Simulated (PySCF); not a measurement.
## Deuteron quadrupole couplings in `O=C=PC1=CCCC1`

C6H7OP.
Cartesian coordinates in Å at the GFN2-xTB level; atoms count from 1:
```
atom  x, y, z in Å
O1     3.6996    0.4858    1.2902
C2     3.0501   -0.1952    0.6072
P3     2.3148   -1.2727   -0.3944
C4     0.6384   -0.5948   -0.2698
C5    -0.4181   -1.1221   -0.8859
C6    -1.6749   -0.3738   -0.5713
C7    -1.1755    0.9053    0.1238
C8     0.2640    0.5990    0.5679
H9    -0.4131   -1.9920   -1.5193
H10   -2.3041   -0.9725    0.0936
H11   -2.2564   -0.1573   -1.4683
H12   -1.8088    1.1885    0.9622
H13   -1.1699    1.7297   -0.5894
H14    0.3144    0.3364    1.6283
H15    0.9350    1.4437    0.4033
```

Level: PBE0/pcSseg-1 (PySCF, non-relativistic); Q(2H) = 0.00286 b; rigid geometry, the same for H and D, with no vibrational averaging.

Problem. Rank these positions by the coupling χzz of a deuteron there, largest first.
A. H9 (vinylic hydrogen)
B. H12 (methylene hydrogen)
C. H15 (methylene hydrogen)

Solution. A (227 kHz), B (210 kHz), C (204 kHz).

Problem. Give the electric field gradient Vzz (the principal value of largest size), its asymmetry and the 2H coupling at each hydrogen.

Solution. 
```csv
atom,bonded to,bond length (Å),Vzz (au),η,χzz (kHz)
H9,C5,1.076,0.3377,0.06,227
H10,C6,1.094,0.3024,0.02,203
H11,C6,1.091,0.3077,0.02,207
H12,C7,1.088,0.3121,0.01,210
H13,C7,1.090,0.3069,0.02,206
H14,C8,1.094,0.3011,0.02,202
H15,C8,1.091,0.3042,0.04,204
```

Problem. How does χzz go with the bond length over the 7 C–H bonds?

Solution. A straight-line fit has a slope of -13.9 kHz for each 0.01 Å, with a correlation coefficient of -1.00, over lengths from 1.076 to 1.094 Å. The longer bonds have the smaller couplings here.

Problem. A static deuteron (I = 1) shows a doublet split by (3/2)χ, (3/4)χ(1 + η) and (3/4)χ(1 − η) with the field along z, y and x of the gradient. What are these for H14?

Solution. With |χ| = 202.3 kHz and η = 0.024: 303, 155 and 148 kHz, to first order and without motion.

Geometry: GFN2-xTB, one conformer, isolated molecule. GFN2-xTB bond lengths can be off by several hundredths of an ångström, more for odd bonds, and the gradients follow them. The small basis limits the accuracy of the gradients.

Run time: the PBE0/pcSseg-1 NMR shielding run behind this (15 atoms in its input) needed 64 s (wall time) on one thread (processor not recorded).
